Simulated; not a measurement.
Gas-phase electronic energies from the program, PBE0-D4/def2-TZVP geometries. CCSD(T)/CBS adds triple-zeta CCSD(T) − MP2 to the extrapolated MP2 energy (def2 sets, frozen cores). Functionals use def2-TZVPP. Elements past krypton have def2 core potentials. For Br, Hf outer-core shells are correlated without core-valence functions, which leaves a few kJ/mol of doubt a bond. Scalar relativity is left out up to krypton. Each species was taken in one conformer, which may not be the lowest.

Consider the ligand exchange at the Hf–Br bond: `[F][Hf]([F])([F])[Br]` + ethylmethylamine → `CC[N](C)[Hf]([F])([F])[F]` + HBr.

```csv
species,PBE energy (Eh)
`[F][Hf]([F])([F])[Br]`,-2921.54847
`CCNC`,-174.30272
`CC[N](C)[Hf]([F])([F])[F]`,-521.44697
HBr,-2574.36854
```

(1) Work out ΔE.

(2) What do rigid-rotor, harmonic-oscillator terms from PBE0-D4/def2-TZVP frequencies (298.15 K, 1 bar) make of the CCSD(T)/CBS value? (Estimate.)

Largest T1 diagnostic among the species: 0.015.

Results:

(1) ΔE = (-521.44697) + (-2574.36854) − (-2921.54847) − (-174.30272) = 0.03568 Eh = +93.7 kJ/mol. CCSD(T)/CBS gives +89.4 kJ/mol.

(2) Computed: ΔZPE = -15.7 kJ/mol, ΔH = +77.8 kJ/mol, ΔS = 3 J/(mol·K), ΔG = +76.9 kJ/mol. Modes under 50 cm⁻¹ make the entropy rough.

From BLYP to BHLYP (50 % exact exchange), in def2-TZVPP and without D4, ΔE moves by +10.2 kJ/mol. Leaving LDA and LC-ωPBE aside and taking each functional with its dispersion term where it has one, the values, not all of them listed here, spread over 16.0 kJ/mol, from BLYP-D4 to r2SCAN0-D4. LDA lies −11.2 kJ/mol from PBE without D4.

Wall-clock times of runs on species here (2 to 16 atoms): BLYP-D4/def2-TZVPP single point (4 runs), 0.44 to 3.7 s each on 2 to 4 threads, plus one NVIDIA H100 GPU for one of the runs; PBE0-D4/def2-TZVP vibrational analysis (4 runs), 3.5 s to 3.3 min each on 2 to 4 threads, plus one NVIDIA H100 GPU for one of the runs. They ran on AMD EPYC 7R13 or Arm Neoverse V1 (where recorded). Some hosts and some GPUs were shared, so the times are rough. The program was a development build.
